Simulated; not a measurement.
Breaking the Al1–F4 bond in AlFH2 (SMILES [F][AlH2]) (multiplicity 1 held, fragments rigid). Energies count from the point at 1.655 Å.
Geometry at that point (charge 0, multiplicity 1):
```
atom    x (Å)    y (Å)    z (Å)
----  -------  -------  -------
Al    -0.2467  -0.4788   0.1584
H      0.4707  -1.3122   1.2788
H     -1.5894  -0.8593  -0.5605
F      0.4806   0.9329  -0.3086
```

R- and RO- levels are restricted; in cc, def2 and unpolarised 6-31G sets they are followed outwards from rest. U- levels take the lowest unrestricted solution at each point, which mixes spins at long bonds. Active spaces are followed from a long bond inwards. Levels need not reach the same state.

Frozen-core correlation.

Programs: an electronic-structure code (Gaussian orbitals). Each number belongs to the level named beside it.

```csv
level,energy at R = 5.297 Å (eV)
R-HF/cc-pV(D+d)Z,9.296
U-MP2/cc-pV(D+d)Z,6.659
R-SCS-MP2/cc-pV(D+d)Z,7.968
U-CCSD/cc-pV(D+d)Z,6.305
R-CCSD(T)/cc-pV(D+d)Z,-5.269
U-CCSD(T)/cc-pV(D+d)Z,6.353
"CASSCF(6,4)/cc-pV(D+d)Z",(withheld)
"FIC-MRCISD on CASSCF(6,4)/cc-pV(D+d)Z",6.265
"FIC-MRCISD+Q on CASSCF(6,4)/cc-pV(D+d)Z",6.335
```

The negative R-CCSD(T) value is a failure of the method, not the bond's true energy: on a closed-shell reference the curve turns over at long bonds, and here it falls below the bound molecule.

Q: What belongs in the gaps?

A: 
- CASSCF(6,4)/cc-pV(D+d)Z, energy at R = 5.297 Å (eV): 5.528

Doubts at one or more of the structures used: a restricted determinant that unrestricted orbitals would lower (R-HF/cc-pV(D+d)Z, R-SCS-MP2/cc-pV(D+d)Z, R-CCSD(T)/cc-pV(D+d)Z); a spin-contaminated determinant (U-MP2/cc-pV(D+d)Z, U-CCSD/cc-pV(D+d)Z, U-CCSD(T)/cc-pV(D+d)Z); other coupled-cluster roots lie near (R-CCSD(T)/cc-pV(D+d)Z); T1 above 0.05 (R-CCSD(T)/cc-pV(D+d)Z); active orbitals that take no part (CASSCF(6,4)/cc-pV(D+d)Z, FIC-MRCISD on CASSCF(6,4)/cc-pV(D+d)Z, FIC-MRCISD+Q on CASSCF(6,4)/cc-pV(D+d)Z).

The program is a first-principles code.
